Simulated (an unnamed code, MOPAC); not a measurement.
Species: C2HCl2F2 (charge 0, doublet). SMILES: F[C](F)C(Cl)Cl

Atoms: C1, F2, F3, C4, Cl5, Cl6, H7. Bonds: C1-F2, C1-F3, C1-C4, C4-Cl5, C4-Cl6, C4-H7.

Bond lengths (Å) and angles (degrees) optimised at MNDO with MOPAC; HF/3-21G with the unnamed code; PBE/6-31G* with the unnamed code, each started from the B3LYP-D3(BJ)/def2-TZVP structure (unnamed code) of the last column. A row stands for all coordinates that are equal there; 9 of 15 kinds are shown. 6-31G* holds six Cartesian d functions. No wavenumbers were computed at MNDO, PBE/6-31G*, so these may be saddle points.

| coordinate | MNDO | HF/3-21G | PBE/6-31G* | B3LYP-D3(BJ)/def2-TZVP |
|---|---|---|---|---|
| C1-F2 | 1.311 | 1.342 | 1.337 | 1.328 |
| C1-F3 | 1.308 | 1.336 | 1.330 | 1.320 |
| C1-C4 | 1.504 | 1.473 | 1.484 | 1.483 |
| C4-Cl5 | 1.793 | 1.871 | 1.854 | 1.818 |
| C4-Cl6 | 1.792 | 1.836 | 1.786 | 1.775 |
| C4-H7 | 1.110 | 1.069 | 1.097 | 1.084 |
| F2-C1-F3 | 112.3 | 111.8 | 112.1 | 111.3 |
| F2-C1-C4 | 122.5 | 114.3 | 115.0 | 115.0 |
| F3-C1-C4 | 125.2 | 116.9 | 118.0 | 117.7 |

Mean signed difference of all 6 bond lengths from B3LYP-D3(BJ)/def2-TZVP: MNDO 0.002 Å, HF/3-21G 0.020 Å, PBE/6-31G* 0.013 Å.
